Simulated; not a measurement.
Values are calculated unless marked as measured or tabulated.
Md IV, 98 electrons, occupied as [Hg] 5f12 6p5 6f1 (not the ground configuration).

Code: a radial shooting solver on a logarithmic mesh with Libxc functionals. Model: non-relativistic Kohn-Sham, TPSS, spin-unpolarised, spherical densities, point nucleus; meta-GGA in the generalised Kohn-Sham scheme; relativity is left out, which matters for an element this heavy.

Energy parts (Ry):
total: -64063.4036
kinetic: 64051.8199
electron-nucleus: -151791.9131
Hartree: 24688.8314
exchange-correlation: -1012.1418

Orbitals (lengths in bohr, moments of r in powers of bohr; <r^-3> diverges for s and p1/2):
orbital	occ.	eigenvalue (Ry)	<1/r>	<r>	<r^-3>
1s	2	-8969.644	100.5	0.01496	-
2s	2	-1587.018	23.92	0.06239	-
2p	6	-1540.070	23.96	0.05256	37650
3s	2	-413.9122	9.499	0.1542	-
3p	6	-390.5240	9.467	0.1459	8697
3d	10	-346.9752	9.429	0.1259	1600
4s	2	-111.2129	4.387	0.3234	-
4p	6	-100.0387	4.315	0.3214	2353
4d	10	-79.16159	4.177	0.3144	402.6
4f	14	-49.98886	3.973	0.2953	109.2
5s	2	-26.29036	2.090	0.6519	-
5p	6	-21.70588	2.003	0.6740	601.4
5d	10	-13.55083	1.809	0.7319	88.47
5f	12	-3.81790	1.371	0.9543	14.55
6s	2	-5.43699	0.8877	1.448	-
6p	5	-4.11795	0.7983	1.597	95.55
6d	0	-2.16380	0.6001	2.096	8.898
6f	1	-0.84784	0.2780	4.337	0.4162
7s	0	-1.71634	0.3818	3.291	-
7p	0	-1.39350	0.3306	3.769	16.13
7f	0	-0.48719	0.1712	7.893	0.2440

The highest occupied level is 6f at -11.535 eV. The configuration is held as typed, so some empty levels lie below it. Summed over all electrons, <r^2> = 66.98 bohr^2, which gives a Langevin (diamagnetic) susceptibility term of -53 x 10^-6 cm^3/mol.

Time and hardware: the calculation behind this took 0.24 s of wall time on one thread (processor not recorded).
